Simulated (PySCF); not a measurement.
Dipole polarisabilities along the 4p block, charge +1

Calculated with PySCF 2.14 for the ground configurations, without spin-orbit coupling: coupled response for Hartree-Fock and DFT, finite fields for MP2 and CCSD(T), with Ga [Ar] 3d10; Ge [Ar] 3d10; As 3s2 3p6 3d10; Se 3s2 3p6 3d10; Br [Ar] 3d10; Kr 3s2 3p6 3d10 frozen. Mean α in bohr³, C₆ of like pairs in atomic units.

```tsv
species	α UHF	α PBE	α PBE0	α MP2	α CCSD(T)	C₆ UHF	C₆ PBE	C₆ PBE0
Ga⁺ [Ar] 3d10 4s2 (aug-cc-pVDZ-DK, spin-free X2C)	20.86	17.06	17.92	20.00	19.45	104.7	78.37	84.09
Ge⁺ [Ar] 3d10 4s2 4p1 (aug-cc-pVDZ-DK, spin-free X2C)	19.94	18.81	18.90	19.50	19.11	114.8	103.6	105.0
As⁺ [Ar] 3d10 4s2 4p2 (aug-cc-pVDZ-PP with ECP10MDF, ECP)	16.98	16.93	16.77	16.62	16.42	102.4	100.5	99.68
Se⁺ [Ar] 3d10 4s2 4p3 (aug-cc-pVDZ-PP with ECP10MDF, ECP)	14.28	14.48	14.29	13.97	13.93	87.40	88.36	87.01
Kr⁺ [Ar] 3d10 4s2 4p5 (aug-cc-pVDZ-PP with ECP10MDF, ECP)	10.39	10.86	10.65	10.44	10.50	63.43	66.80	65.24
```

(1) Fill in the row of Br⁺ [Ar] 3d10 4s2 4p4 (aug-cc-pVDZ-DK, spin-free X2C).

The values depend on the diffuse functions of the basis.

Results:

(1) α UHF 12.18; α PBE 12.44; α PBE0 12.30; α MP2 12.17; α CCSD(T) 12.21; C₆ UHF 75.67; C₆ PBE 77.20; C₆ PBE0 76.19.
